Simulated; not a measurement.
## Nudged elastic band run: CH5AlCl2

input.yaml

```yaml
crystal:
  periodic: [false, false, false]
  atoms:
    - { symbol: Al, position_ang: [0.051886, 0.222086, 0.323445] }
    - { symbol: C, position_ang: [0.044176, 0.446889, 2.251806] }
    - { symbol: H, position_ang: [-0.878152, 0.070913, 2.70021] }
    - { symbol: H, position_ang: [0.891713, -0.059426, 2.719901] }
    - { symbol: H, position_ang: [0.1216, 1.509082, 2.50556] }
    - { symbol: Cl, position_ang: [1.845955, 0.063952, -0.762619] }
    - { symbol: Cl, position_ang: [-1.728098, 0.191648, -0.798758] }
    - { symbol: H, position_ang: [-0.723121, -2.737066, 0.532316] }
    - { symbol: H, position_ang: [-0.05416, -2.851778, 0.843839] }
basis:
  gaussian: { orbitals: def2-SVP }
hamiltonian:
  xc: hf
neb:
  order_check: false
  images: 5
  f_tol: 0.5
  max_iterations: 60
  final_atoms:
    - { symbol: Al, position_ang: [-0.22128807, -0.68197604, -0.80056262] }
    - { symbol: C, position_ang: [0.09325954, -0.19930734, 2.73580665] }
    - { symbol: H, position_ang: [-0.82357689, 0.24532205, 2.34639322] }
    - { symbol: H, position_ang: [0.21153718, 0.09050597, 3.77946051] }
    - { symbol: H, position_ang: [0.95312942, 0.16093491, 2.16996459] }
    - { symbol: Cl, position_ang: [1.55630012, 0.36169287, -1.18307685] }
    - { symbol: Cl, position_ang: [-2.02930238, 0.37531534, -0.88926535] }
    - { symbol: H, position_ang: [-0.20326571, -2.20932565, -0.51509088] }
    - { symbol: H, position_ang: [0.03500579, -1.28686212, 2.67207072] }
  initial_path:
    images:
      - { positions_ang: [[0.051886, 0.222086, 0.323445], [0.044176, 0.446889, 2.251806], [-0.878152, 0.070913, 2.70021], [0.891713, -0.059426, 2.719901], [0.1216, 1.509082, 2.50556], [1.845955, 0.063952, -0.762619], [-1.728098, 0.191648, -0.798758], [-0.723121, -2.737066, 0.532316], [-0.05416, -2.851778, 0.843839]] }
      - { positions_ang: [[0.03357243, 0.13287167, 0.21128774], [0.02955476, 0.31341618, 2.26958561], [-0.91793799, -0.03662676, 2.69654781], [0.85156677, -0.25507003, 2.71404114], [0.15732854, 1.36657664, 2.54854455], [1.87280659, 0.01523002, -0.88516385], [-1.79735052, 0.09531284, -0.90718618], [-0.55989327, -2.4149894, 0.56913104], [-0.09784829, -2.36042116, 1.09891214]] }
      - { positions_ang: [[0.01525886, 0.04365735, 0.09913048], [0.01493352, 0.17994336, 2.28736522], [-0.95772399, -0.14416652, 2.69288563], [0.81142053, -0.45071407, 2.70818128], [0.19305708, 1.22407128, 2.5915291], [1.89965817, -0.03349196, -1.0077087], [-1.86660304, -0.00102233, -1.01561437], [-0.39666555, -2.09291279, 0.60594607], [-0.14153659, -1.86906432, 1.35398529]] }
      - { positions_ang: [[-0.00305471, -0.04555698, -0.01302678], [0.00031228, 0.04647055, 2.30514483], [-0.99750998, -0.25170628, 2.68922344], [0.7712743, -0.6463581, 2.70232141], [0.22878561, 1.08156593, 2.63451366], [1.92650976, -0.08221395, -1.13025355], [-1.93585556, -0.09735749, -1.12404255], [-0.23343782, -1.77083619, 0.64276111], [-0.18522488, -1.37770749, 1.60905843]] }
      - { positions_ang: [[-0.07579917, -0.25769666, -0.27553873], [0.0312947, -0.03545542, 2.44869877], [-0.93953228, -0.08603017, 2.5749467], [0.58469526, -0.40073675, 3.06136778], [0.47023355, 0.77468892, 2.47966397], [1.80310655, 0.06575499, -1.14786131], [-1.9670045, 0.06020012, -1.04578348], [-0.22338045, -1.91699934, 0.25681045], [-0.11181466, -1.3474257, 1.96339586]] }
      - { positions_ang: [[-0.14854362, -0.46983635, -0.53805067], [0.06227712, -0.11738138, 2.59225271], [-0.88155458, 0.07964594, 2.46066996], [0.39811622, -0.15511539, 3.42041414], [0.71168148, 0.46781192, 2.32481428], [1.67970333, 0.21372393, -1.16546908], [-1.99815344, 0.21775773, -0.96752441], [-0.21332308, -2.06316249, -0.12914022], [-0.03840443, -1.31714391, 2.31773329]] }
      - { positions_ang: [[-0.22128807, -0.68197604, -0.80056262], [0.09325954, -0.19930734, 2.73580665], [-0.82357689, 0.24532205, 2.34639322], [0.21153718, 0.09050597, 3.77946051], [0.95312942, 0.16093491, 2.16996459], [1.55630012, 0.36169287, -1.18307685], [-2.02930238, 0.37531534, -0.88926535], [-0.20326571, -2.20932565, -0.51509088], [0.03500579, -1.28686212, 2.67207072]] }
```

Launched with:

```bash
$ dft run input.yaml --threads 1 --pin off --max-ram 2048MiB --backend cpu --events-out ev --progress --plain --runs-dir out
```

Output, in part (warnings, iteration lines, the closing report on the highest movable image, with atoms numbered from 0):

```
NEB end point (image 0): max|allowed force component| = 2.368e-2 eV/Å (the criterion of neb.relax_end_points is 1.000e-1)
NEB end point (image 6): max|allowed force component| = 2.212e-2 eV/Å (the criterion of neb.relax_end_points is 1.000e-1)
NEB iter   1: max|band force component| = 1.084e1 eV/Å  barrier→ = 5.5931 eV  barrier← = 6.0862 eV  Δτ_max = 0.2000 Å  (226 SCF iters)
NEB iter   2: max|band force component| = 4.274e0 eV/Å  barrier→ = 2.5344 eV  barrier← = 3.0275 eV  Δτ_max = 0.2000 Å  (146 SCF iters)
NEB iter   3: max|band force component| = 1.884e0 eV/Å  barrier→ = 1.7882 eV  barrier← = 2.2812 eV  Δτ_max = 0.2000 Å  (140 SCF iters)
NEB iter   4: max|band force component| = 1.840e0 eV/Å  barrier→ = 2.2283 eV  barrier← = 2.7213 eV  Δτ_max = 0.1998 Å  (153 SCF iters)
NEB iter   5: max|band force component| = 2.130e0 eV/Å  barrier→ = 1.8465 eV  barrier← = 2.3396 eV  Δτ_max = 0.1011 Å  (159 SCF iters)
NEB iter   6: max|band force component| = 7.791e-1 eV/Å  barrier→ = 1.5092 eV  barrier← = 2.0023 eV  Δτ_max = 0.2000 Å  (149 SCF iters)
NEB iter   7: max|band force component| = 3.080e0 eV/Å  barrier→ = 1.6103 eV  barrier← = 2.1034 eV  Δτ_max = 0.0988 Å  (148 SCF iters)
NEB iter   8: max|band force component| = 1.834e0 eV/Å  barrier→ = 1.2356 eV  barrier← = 1.7287 eV  CI = image 3  Δτ_max = 0.1902 Å  (147 SCF iters)
NEB iter   9: max|band force component| = 9.333e-1 eV/Å  barrier→ = 1.9556 eV  barrier← = 2.4486 eV  CI = image 3  Δτ_max = 0.1935 Å  (147 SCF iters)
NEB iter  10: max|band force component| = 1.222e0 eV/Å  barrier→ = 1.9917 eV  barrier← = 2.4847 eV  CI = image 3  Δτ_max = 0.0977 Å  (148 SCF iters)
NEB iter  11: max|band force component| = 7.485e-1 eV/Å  barrier→ = 1.9302 eV  barrier← = 2.4233 eV  CI = image 3  Δτ_max = 0.0411 Å  (150 SCF iters)
NEB iter  12: max|band force component| = 4.311e-1 eV/Å  barrier→ = 1.9080 eV  barrier← = 2.4011 eV  CI = image 3  Δτ_max = 0.0000 Å  (313 SCF iters)
Total energy: -32690.73494188 eV, -1201.3623505382 hartree
Atom 0 at    -0.061826    -0.376133     0.101200 Å, force    -0.009526     0.178513    -0.128466 eV/Å
Atom 1 at    -0.053346    -0.065637     2.169200 Å, force    -0.008016     0.020229     0.385095 eV/Å
Atom 2 at    -1.048788    -0.018300     2.612859 Å, force    -0.014430     0.057610    -0.022017 eV/Å
Atom 3 at     0.623316    -0.560171     2.875059 Å, force    -0.049413     0.040229    -0.079082 eV/Å
Atom 4 at     0.334906     0.947202     2.064767 Å, force     0.060450     0.270406    -0.027936 eV/Å
Atom 5 at     1.774723     0.091127    -0.800795 Å, force     0.029189    -0.008220    -0.025981 eV/Å
Atom 6 at    -1.884748     0.171183    -0.782573 Å, force    -0.010907    -0.025854    -0.012752 eV/Å
Atom 7 at    -0.063053    -2.009533     0.660987 Å, force    -0.027918    -0.160301    -0.183258 eV/Å
Atom 8 at    -0.049385    -1.323437     1.414996 Å, force     0.030571    -0.372612     0.094396 eV/Å
Dipole moment:     0.007013    -0.156236     0.570750 e Å
```

The forces met the threshold. The threshold of 0.5 eV/Å is loose, so the images may lie well off the minimum-energy path. Neighbouring images differ by up to 2.2 eV, so the band resolves the path poorly. The order of the stationary point at the top wasn't checked. The orbitals stay closed-shell, which can raise the energy where a bond breaks towards radicals; this wasn't checked here.

Final band (atoms are numbered from 1 in the order of the input):

```tsv
image	path coordinate (Å)	energy (eV)	Al1–C2 (Å)	H8–H9 (Å)	Al1–H8 (Å)
0	0.00	0.00	1.94	0.75	3.07
1	0.82	0.03	1.94	0.75	2.59
2	1.64	0.33	1.94	0.75	2.14
3	2.47	1.91	2.09	1.02	1.73
4	3.52	-0.27	2.76	2.04	1.56
5	4.58	-0.47	3.39	2.81	1.55
6	5.64	-0.49	3.58	3.33	1.55
```

The run took 85 s on 1 thread of Arm Neoverse V2 (shared host), peak memory 0.18 GiB.
